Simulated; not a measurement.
The lawrencium ion Lr73+, configuration [Ar] 3d10 4s2.

Method: scalar-relativistic Kohn-Sham, PBEsol, spin-polarised, spherical densities, finite nucleus; Fermi nuclear charge, rms radius 5.95 fm (estimated from 0.836 A^(1/3) + 0.57 fm); computed with a radial shooting solver on a logarithmic mesh with Libxc functionals.

Energy parts (eV):
total: -880460.06
kinetic: 1124832.39
electron-nucleus: -2117392.52
Hartree: 122202.04
exchange-correlation: -10101.97

Orbitals (lengths in bohr, moments of r in powers of bohr; <r^-3> diverges for s and p1/2):
| orbital | occ. | eigenvalue (eV) | <1/r> | <r^-3> | <r^2> |
|---|---|---|---|---|---|
| 1s | 2 | -158817.0 | 153.0 | - | 0.0001869 |
| 2s | 2 | -35097.97 | 36.22 | - | 0.002737 |
| 2p | 6 | -28853.14 | 28.06 | 78530 | 0.002623 |
| 3s | 2 | -12620.66 | 13.41 | - | 0.01706 |
| 3p | 6 | -10900.96 | 11.18 | 20930 | 0.01897 |
| 3d | 10 | -9725.970 | 10.21 | 2083 | 0.01572 |
| 4s | 2 | -6279.270 | 6.577 | - | 0.06497 |

The highest occupied level is 4s at -6279.3 eV. The electron density at the nucleus is 1.782e+07 e/bohr^3 (large components only). For comparison, the ionisation energy in NIST's Atomic Spectra Database is 6290 eV (theoretical). In exact Kohn-Sham theory the highest level is minus the ionisation energy, but local and semilocal functionals leave it too shallow, through self-interaction and a potential that decays too fast; potentials with the right tail come closer. Summed over all electrons, <r^2> = 0.4567 bohr^2, which gives a Langevin (diamagnetic) susceptibility term of -0.362 x 10^-6 cm^3/mol.

Beside tabulated values, note that scalar-relativistic runs lack spin-orbit coupling.

The calculation behind this took 0.15 s on one thread (processor not recorded).
